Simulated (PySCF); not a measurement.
## [LrCl2]+ at several levels of theory

Computed with PySCF 2.14.0 (density fitting, no spin-orbit coupling) at the geometry relaxed with PBE0:

```xyz
3
[LrCl2]+ (singlet)
Lr    0.0000    0.0000   -0.4363
Cl    1.8927    0.0000    0.9390
Cl   -1.8927    0.0000    0.9390
```

```tsv
level	basis	state	HOMO (eV)	gap (eV)	charge on Lr1 (e)	population of f-type functions on Lr1 (core shells left out)	dipole about the centre of mass (D)	largest force component (eV/Å)
PBE0	Lr Stuttgart RSC 1997 with ECP60, Cl def2-SVP	singlet	-14.01	5.18	1.22	14.09	5.48	0.01
r2SCAN	the same	singlet	-13.06	3.82	1.22	14.08	5.31	0.08
PBE0	Lr Stuttgart RSC 1997 with ECP60, Cl def2-TZVP	singlet	-13.90	5.17	1.52	14.02	5.25	0.25
```

Charges are Mulliken's, which hang on the basis. The relaxation used the grid (50, 194), these runs (75, 302) or, all-electron (x2c bases, spin-free X2C Hamiltonian), (99, 590).

Task: What does M06-L with Lr Stuttgart RSC 1997 with ECP60, Cl def2-SVP give here?

Result: state singlet, HOMO (eV) -12.89, gap (eV) 4.27, charge on Lr1 (e) 1.42, population of f-type functions on Lr1 (core shells left out) 14.06, dipole about the centre of mass (D) 5.72, largest force component (eV/Å) 0.21. Time: 20 s on 2 threads of Intel(R) Xeon(R) Platinum 8259CL CPU @ 2.50GHz (Skylake/Cascade Lake), on a shared host, from an already converged density.

In the first row's basis the gap widens with exact exchange: 3.8 to 4.3 eV for r2SCAN, M06-L (none); 5.2 eV for PBE0 (a fixed share).

No other spin state of this charge was computed.
